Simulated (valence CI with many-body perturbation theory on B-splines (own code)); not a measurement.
The numbers below are computed, except where a source is named.
**Sensitivity of CI+MBPT for Es LXXXVII**

Level of theory: valence CI with perturbative core correlation (CI+MBPT): three valence electrons over a frozen Dirac-Fock core [Ne], a basis of 6 s, 6 p, 5 d, 3 f, 1 g functions for each j, with the one-electron correlation potential Σ1 (screened to all orders), the two-electron term Σ2, the three-electron term Σ3, Breit, model QED; selected single and double excitations, second order for the rest, scaled by the run's own slope (own B-spline code, finite nucleus).

No measured spectrum was set against this ion. As an estimate, large intervals hold to a few tenths of a per cent, small ones and those within an open d or f shell to about a per cent.

The reference run has the lowest level (3s^2 3p1/2) J=1/2 and an ionisation energy of 14026.9 eV. Its largest variational space holds 2877 state functions.

Levels are named by their leading jj configuration (3d3/2^4 stands for four electrons in 3d with j = 3/2), which in mixed levels can hold well under half, so a name can repeat and another be missing. Letters in brackets count levels of one name in rising energy.

Reference levels: (3s 3p1/2^2) J=1/2 2228950, (3s^2 3p3/2) J=3/2 12417600, (3s 3p1/2 3p3/2) J=3/2 [a] 14260000, (3s 3p1/2 3p3/2) J=5/2 14483200, (3s 3p1/2 3p3/2) J=3/2 [b] 14659300, (3s 3p1/2 3p3/2) J=1/2 14839300, (3s^2 3d3/2) J=3/2 15232600, (3s 3p1/2 3d3/2) J=3/2 [a] 16695300, (3p1/2^2 3p3/2) J=3/2 16938100, (3s 3p1/2 3d3/2) J=5/2 16938100, (3s 3p1/2 3d3/2) J=1/2 17278200, (3s 3p1/2 3d3/2) J=3/2 [b] 17439700 cm⁻¹.

(1) Rank these changes by the mean size of the shift of these levels, smallest first.
A. scale of Σ1 1 → 0
B. Breit term on → off
C. correlating orbitals by l 3 3 3 2 1 → 4 4 3 0 0

Answers

(1) C (1000 cm⁻¹), A (1800 cm⁻¹), B (59000 cm⁻¹).

Time and hardware: 3 timed runs behind this took 6.5 to 6.9 s of wall time each, on one thread of Arm Neoverse V2. The hosts were shared, so the times are rough.
